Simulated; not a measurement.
Results of a calculation; reference values are marked as such.
Lu, 71 electrons, occupied as [Xe] 4f14 5d1 6s2.

Level of theory: Dirac Kohn-Sham, PBE, spin-unpolarised, spherical densities, finite nucleus; open shells are shared between the two j in proportion to 2j + 1; Fermi nuclear charge, rms radius 5.37 fm (a radial shooting solver on a logarithmic mesh with Libxc functionals).

Energy parts (eV):
total: -396720.22
kinetic: 442076.09
electron-nucleus: -986452.94
Hartree: 155877.18
exchange-correlation: -8220.54

Orbitals (lengths in bohr, moments of r in powers of bohr; r(90%) holds 90 % of the orbital's charge):
1s1/2: occ. 2; eigenvalue (eV) -63143.59; r(90%) 0.0351
2s1/2: occ. 2; eigenvalue (eV) -10742.33; r(90%) 0.127
2p1/2: occ. 2; eigenvalue (eV) -10254.72; r(90%) 0.112
2p3/2: occ. 4; eigenvalue (eV) -9137.245; r(90%) 0.122
3s1/2: occ. 2; eigenvalue (eV) -2434.356; r(90%) 0.312
3p1/2: occ. 2; eigenvalue (eV) -2218.290; r(90%) 0.304
3p3/2: occ. 4; eigenvalue (eV) -1979.938; r(90%) 0.324
3d3/2: occ. 4; eigenvalue (eV) -1612.642; r(90%) 0.296
3d5/2: occ. 6; eigenvalue (eV) -1560.602; r(90%) 0.301
4s1/2: occ. 2; eigenvalue (eV) -484.5805; r(90%) 0.687
4p1/2: occ. 2; eigenvalue (eV) -396.5368; r(90%) 0.706
4p3/2: occ. 4; eigenvalue (eV) -342.3120; r(90%) 0.754
4d3/2: occ. 4; eigenvalue (eV) -197.4499; r(90%) 0.813
4d5/2: occ. 6; eigenvalue (eV) -187.5500; r(90%) 0.831
4f5/2: occ. 6; eigenvalue (eV) -10.4470; r(90%) 1.23
4f7/2: occ. 8; eigenvalue (eV) -8.9247; r(90%) 1.26
5s1/2: occ. 2; eigenvalue (eV) -60.8999; r(90%) 1.69
5p1/2: occ. 2; eigenvalue (eV) -36.5882; r(90%) 1.94
5p3/2: occ. 4; eigenvalue (eV) -29.7131; r(90%) 2.11
5d3/2: occ. 0.4; eigenvalue (eV) -1.9493; r(90%) 4.81
5d5/2: occ. 0.6; eigenvalue (eV) -1.6321; r(90%) 5.14
6s1/2: occ. 2; eigenvalue (eV) -4.6593; r(90%) 5.42

The highest occupied level is 5d5/2 at -1.632 eV. The electron density at the nucleus is 1.111e+06 e/bohr^3. Summed over all electrons, <r^2> = 74.37 bohr^2, which gives a Langevin (diamagnetic) susceptibility term of -58.9 x 10^-6 cm^3/mol. The density falls to 0.001 e/bohr^3 at r = 5.06 bohr. For comparison, the ionisation energy in NIST's Atomic Spectra Database is 5.426 eV (measured). In exact Kohn-Sham theory the highest level is minus the ionisation energy, but local and semilocal functionals leave it too shallow, through self-interaction and a potential that decays too fast; potentials with the right tail come closer.

Beside tabulated values, note that spin-unpolarised runs miss the spin-polarisation part of the exchange energy of open shells.

The run behind this took 0.27 s on one thread (processor not recorded).
